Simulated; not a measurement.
The numbers below are computed, except where a source is named.
The hassium ion Hs3+, configuration [Rn] 5f14 6d4 7f1 (not the ground configuration). Code: a radial shooting solver on a logarithmic mesh with Libxc functionals. Model: Dirac Kohn-Sham, PBE, spin-unpolarised, spherical densities, finite nucleus; open shells fill j = l - 1/2 first; Fermi nuclear charge, rms radius 5.97 fm (estimated from 0.836 A^(1/3) + 0.57 fm).

Radial electron density D(r) = 4 pi r^2 rho(r):

| r (bohr) | D(r) (e/bohr) |
|---|---|
| 0.001292 | 75.92 |
| 0.001541 | 89.73 |
| 0.001823 | 104.2 |
| 0.002157 | 119.5 |
| 0.002572 | 136.0 |
| 0.003042 | 151.4 |
| 0.003599 | 165.5 |
| 0.004291 | 177.7 |
| 0.005076 | 185.6 |
| 0.006005 | 189.0 |
| 0.00716 | 187.2 |
| 0.00847 | 181.0 |
| 0.0101 | 171.7 |
| 0.01195 | 163.5 |
| 0.01413 | 159.7 |
| 0.01685 | 164.0 |
| 0.01994 | 176.8 |
| 0.02358 | 194.8 |
| 0.02812 | 211.5 |
| 0.03327 | 217.1 |
| 0.03935 | 208.8 |
| 0.04693 | 191.0 |
| 0.05551 | 179.4 |
| 0.06619 | 185.5 |
| 0.0783 | 205.5 |
| 0.09262 | 219.1 |
| 0.1104 | 206.0 |
| 0.1307 | 173.4 |
| 0.1546 | 150.3 |
| 0.1843 | 155.5 |
| 0.218 | 168.8 |
| 0.26 | 155.7 |
| 0.3075 | 115.7 |
| 0.3638 | 79.15 |
| 0.4338 | 66.19 |
| 0.5131 | 67.07 |
| 0.607 | 62.59 |
| 0.7238 | 49.34 |
| 0.8562 | 35.93 |
| 1.013 | 25.74 |
| 1.208 | 17.78 |
| 1.429 | 11.64 |
| 1.704 | 6.668 |
| 2.015 | 3.474 |
| 2.384 | 1.600 |
| 2.843 | 0.6113 |
| 3.363 | 0.1948 |
| 3.978 | 0.03654 |
| 4.744 | 0.02348 |
| 5.611 | 0.1035 |
| 6.638 | 0.1940 |
| 7.915 | 0.1953 |
| 9.363 | 0.1069 |
| 11.17 | 0.03163 |
| 13.21 | 0.005363 |
| 15.62 | 0.0004586 |

D(r) has 6 maxima, at r = 0.00620, 0.0327, 0.0941, 0.223, 0.517, 7.25 bohr, and minima at 0.0142, 0.0578, 0.162, 0.448, 4.41 bohr, inside which lie 2.20, 10.66, 30.23, 63.72, 104.15 electrons.

Timing: the calculation behind this took 0.18 s (wall time) on one thread (processor not recorded).
